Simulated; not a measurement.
Reactions of `C[SiH](F)B[SiH3]`.

Program: an electronic-structure code. Geometries: PBE0-D4/def2-TZVP. ΔE: electronic, gas phase. CCSD(T)/CBS adds triple-zeta CCSD(T) − MP2 to the extrapolated MP2 energy (def2 sets, frozen cores). This one scheme is used for every species. Functionals use def2-TZVPP. B3LYP here is the variant with VWN-RPA as its local correlation; programs differ in this. For Ge outer-core shells are correlated without core-valence functions, which leaves a few kJ/mol of doubt a bond. Scalar relativity is left out up to krypton. Each species was taken in one conformer, which may not be the lowest.

| reaction | CCSD(T)/CBS(def2) (kcal/mol) |
| --- | --- |
| `C[SiH](F)B[SiH3]` + `B[NH][GeH3]` → `B[N](C)[GeH3]` + `F[SiH2]B[SiH3]` | ? |
| `C[SiH](F)B[SiH3]` + `OCF` → `FCOB[SiH3]` + `C[SiH2]F` | ? |
| `C[SiH](F)B[SiH3]` + dimethylamine → `CN(C)B[SiH3]` + `C[SiH2]F` | -43.8 |
| `C[SiH](F)B[SiH3]` + H–F → `FB[SiH3]` + `C[SiH2]F` | -35.5 |
| `C[SiH](F)B[SiH3]` + CH₃NH₂ → `CNB[SiH3]` + `C[SiH2]F` | -43.1 |
| `C[SiH](F)B[SiH3]` + `CCCCO` → `CCCCOC` + `F[SiH2]B[SiH3]` | 20.9 |

Q: Fill in the missing values. (An estimate is asked.)

A: The calculation gave: `C[SiH](F)B[SiH3]` + `B[NH][GeH3]` → `B[N](C)[GeH3]` + `F[SiH2]B[SiH3]`: +18.7 kcal/mol; `C[SiH](F)B[SiH3]` + `OCF` → `FCOB[SiH3]` + `C[SiH2]F`: -34.8 kcal/mol.

Largest T1 diagnostic: 0.014, for `FB[SiH3]`.

Wall-clock times of runs on species here: PBE0-D4/def2-TZVP vibrational analysis (13 runs), 1.2 s to 3.7 min each. They ran on 2 to 4 threads of various AMD EPYC and Arm Neoverse processors (where recorded), plus one NVIDIA H100 GPU for one of the runs. Some shared hosts and GPUs; development build.
